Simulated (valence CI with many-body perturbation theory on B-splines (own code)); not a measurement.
# Sensitivity of CI+MBPT for Fm60+

Calculated by configuration interaction combined with many-body perturbation theory (CI+MBPT): four valence electrons over a frozen Dirac-Fock core [Kr], a basis of 6 s, 6 p, 5 d, 5 f, 1 g functions for each j, with the one-electron correlation potential Σ1 (screened to all orders), the two-electron term Σ2, the three-electron term Σ3, Breit, model QED; selected single and double excitations, second order for the rest, scaled by the run's own slope (own B-spline code, finite nucleus).

No measured spectrum was set against this ion. As an estimate, large intervals hold to a few tenths of a per cent, small ones and those within an open d or f shell to about a per cent. The list stops below the first excitations out of the core. Only levels of the ground parity were solved; by the run's estimate the other parity begins above the list, which can be wrong where configurations are misplaced.

The reference run has the lowest level (4d3/2^4) J=0 and an ionisation energy of 3988.15 eV. Its largest variational space holds 8581 state functions.

Levels are named by their leading jj configuration (3d3/2^4 stands for four electrons in 3d with j = 3/2), which in mixed levels can hold well under half, so a name can repeat and another be missing. Letters in brackets count levels of one name in rising energy.

Changed runs:
A. factor on the speed of light 1 → 100; QED terms on → off
B. shift of the energy in Σ1 (hartree) 0 → 45.511; highest l in the core sums 6 → 3
C. three-electron term on → off
D. start configuration 4d4 → 4s4 (bad on purpose)

Excitation energies of the reference run in cm⁻¹, and shifts in cm⁻¹:

| Level | Reference | B | C |
| --- | --- | --- | --- |
| (4d3/2^3 4d5/2) J=1 | 675815 | +4219 | -607 |
| (4d3/2^3 4d5/2) J=4 | 737124 | +4632 | +293 |
| (4d3/2^3 4d5/2) J=2 | 754837 | +4367 | +37 |
| (4d3/2^3 4d5/2) J=3 | 768519 | +4565 | +393 |
| (4d3/2^2 4d5/2^2) J=2 [a] | 1391270 | +8297 | -586 |
| (4d3/2^2 4d5/2^2) J=0 | 1394770 | +8181 | +176 |
| (4d3/2^2 4d5/2^2) J=4 [a] | 1412160 | +8651 | -316 |
| (4d3/2^2 4d5/2^2) J=3 [a] | 1419130 | +8568 | +33 |
| (4d3/2^2 4d5/2^2) J=5 | 1438600 | +8945 | +195 |
| (4d3/2^2 4d5/2^2) J=6 | 1456060 | +9203 | +109 |
| (4d3/2^2 4d5/2^2) J=1 | 1463880 | +8344 | +277 |
| (4d3/2^2 4d5/2^2) J=3 [b] | 1474370 | +8555 | +439 |
| Ionisation energy (eV) | 3988.15 | +2.03 | +0.06 |

Run A ends with another lowest level, (4d3/2^2 4d5/2^2) J=0, and an ionisation energy of 3911.70 eV.

Run D: It gave no result: a shell was given more electrons than it holds. The program said: "a valence shell holds more than 4l+2 electrons".

Timing: 4 of the runs behind this took 20 to 30 s of wall time each, on one thread of Arm Neoverse V2. The hosts were shared with other jobs.
